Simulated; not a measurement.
C6H18N3STa⁺, that is TaS(NMe2)3 with one electron fewer. Charge 1, multiplicity 2. Geometry PBE-D4/def2-SVP; atoms count from 1.

```xyz
29

Ta   -0.0923   -0.5295    0.6544
S    -0.3255   -1.8878    2.3335
N    -1.5037   -0.9548   -0.7427
C    -1.5193   -0.2522   -2.0181
C    -2.5724   -1.9402   -0.6216
H    -1.4373   -0.9713   -2.8643
H    -0.6793    0.4662   -2.1060
H    -2.4716    0.3099   -2.1505
H    -2.5328   -2.4497    0.3565
H    -3.5650   -1.4476   -0.7380
H    -2.4893   -2.6992   -1.4330
N     1.7619   -0.7705   -0.1389
C     2.2192    0.0848   -1.2251
C     2.7567   -1.7568    0.2678
H     3.1524    0.6202   -0.9378
H     1.4639    0.8498   -1.4967
H     2.4471   -0.5157   -2.1349
H     2.3753   -2.3894    1.0878
H     3.0326   -2.4039   -0.5962
H     3.6890   -1.2467    0.6025
N    -0.3194    1.3792    1.3103
C    -0.5064    1.8030    2.6935
C    -0.3034    2.4920    0.3711
H     0.3048    2.5053    2.9939
H    -0.5077    0.9364    3.3769
H    -1.4690    2.3540    2.7997
H    -0.1950    2.1483   -0.6775
H    -1.2489    3.0765    0.4378
H     0.5353    3.1897    0.5957
```

In the def2 sets Ta takes a core potential; there is no spin–orbit coupling. Single mean-field runs in def2-TZVP are fitted with def2-universal-jkfit. No other spin state of charge 1 was run.

Question: Estimate the Mulliken populations from the PBE0/def2-TZVP orbitals of the program.

Answer: 
```tsv
atom	charge (e)	spin (α − β)	d electrons
Ta1	0.65	-0.35	3.05
S2	-0.28	0.02	–
N3	-0.23	0.39	–
C4	-0.27	-0.02	–
C5	-0.29	-0.02	–
H6	0.18	0.02	–
H7	0.12	0.00	–
H8	0.18	0.02	–
H9	0.18	0.00	–
H10	0.17	0.03	–
H11	0.17	0.03	–
N12	-0.23	0.39	–
C13	-0.27	-0.02	–
C14	-0.29	-0.02	–
H15	0.18	0.02	–
H16	0.12	0.00	–
H17	0.18	0.02	–
H18	0.18	0.00	–
H19	0.17	0.03	–
H20	0.17	0.03	–
N21	-0.23	0.39	–
C22	-0.29	-0.02	–
C23	-0.27	-0.02	–
H24	0.17	0.03	–
H25	0.18	0.00	–
H26	0.17	0.03	–
H27	0.12	0.00	–
H28	0.18	0.02	–
H29	0.18	0.02	–
```
Mulliken values and Mayer orders depend strongly on the basis.

Question: Where does the spin sit?

Answer: Summed by element: Ta -0.35, S 0.02, N 1.16, C -0.12, H 0.28, of 1 unpaired in all. Largest on single atoms: N12 0.39, N21 0.39, N3 0.39.

Question: And the Mayer bond orders between bonded heavy atoms (over 0.3)?

Answer: Ta1–S2 2.40 (2.17 Å); Ta1–N3 1.09 (2.03 Å); Ta1–N12 1.09 (2.03 Å); Ta1–N21 1.09 (2.03 Å); N3–C4 0.95 (1.46 Å); N3–C5 0.95 (1.46 Å); N12–C13 0.95 (1.46 Å); N12–C14 0.95 (1.46 Å); N21–C22 0.95 (1.46 Å); N21–C23 0.95 (1.46 Å).
